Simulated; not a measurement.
```xyz
8

C     0.448    0.514   -0.911
Nb   -0.316   -0.394    0.844
F     0.533    0.389    2.293
S    -2.377    0.128    0.814
Cl   -0.049   -2.642    0.611
H     0.301    1.597   -0.884
H     1.519    0.289   -0.972
H    -0.059    0.118   -1.796
```

Total charge 0; spin multiplicity 1. Nb takes the def2 core potential.

Question: List the CAM-B3LYP/def2-TZVPP orbital energies in eV (the Gaussian-basis code of the program). (An estimate is asked.)

Answer: the program gave: Occupied: -2764.84, -2419.59, -674.05, -278.98, -259.62, -217.66, -198.61, -198.57, -198.55, -162.16, -162.14, -162.13, -68.71, -43.44, -42.97, -42.82, -33.88, -24.67, -21.38, -20.39, -15.15, -14.59, -14.56, -13.68, -13.45, -12.61, -11.77, -11.52, -10.62, -10.35, -9.51, -9.36. Lowest empty: -1.73, -1.52, -0.49, -0.28, 0.15, 0.44, 1.39, 1.55.
